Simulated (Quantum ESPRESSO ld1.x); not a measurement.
All-electron atom: Po79+ in 1s1 2s2 2p2 (not the ground configuration). Method: scalar-relativistic Kohn-Sham, LDA (Slater exchange, VWN5 correlation), spin-polarised, spherical densities, point nucleus; open shells are filled with parallel spins first; computed with ld1.x of Quantum ESPRESSO 7.5.

Normalised radial functions P(r) = r R(r), r in bohr:

r	1s down
0.0007905	2.0637
0.001046	2.5201
0.001384	3.0562
0.001831	3.6725
0.002423	4.3601
0.003206	5.0941
0.004242	5.8268
0.005612	6.4809
0.007426	6.9462
0.009825	7.0890
0.0131	6.7647
0.01734	5.9235
0.02294	4.6293
0.03035	3.1127
0.04016	1.7153
0.05314	0.7266
0.07031	0.2174
0.09303	0.0411
0.1231	0.0042
0.1629	0.0002
0.2155	0.0000

1s down (empty): eigenvalue -103690 eV, 0 radial nodes, <r> = 0.0154 bohr, 90 % of the charge inside 0.0284 bohr.

Cost: the calculation behind this took 1.3 s (wall time) on one thread (processor not recorded).
